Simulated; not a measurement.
The gradient vanishes at this geometry of H6Si (point group C2v), reached from a trigonal prismatic start meant as SiH6.

```xyz
7

Si     0.2714     0.4700     0.0000
H      1.2268    -0.0282     1.0747
H     -0.6378     1.0484     1.0747
H     -0.7247    -1.2551     0.3750
H      1.2268    -0.0282    -1.0747
H     -0.6378     1.0484    -1.0747
H     -0.7247    -1.2551    -0.3750
```
Charge 0, spin multiplicity 1.

### Question
Minimum or saddle, according to Hartree-Fock/def2-TZVP, restricted?

### Answer
Saddle of order 2, 1272i, 122i cm⁻¹. Vibrational wavenumbers (cm⁻¹): 1272i, 122i, 456, 456, 496, 1068 (the lowest ones). The lowest imaginary mode moves mainly H2, H5, H6, H3. Stepping along it and relaxing lowers the energy by 366.6 kJ/mol: the bonds are kept (pieces H4Si + H2), in a shape that is tetrahedral, and the point group is then C2 (no bound minimum reached, the pieces drift apart). At the end point: Distances between the pieces and their soft modes are only loosely converged.
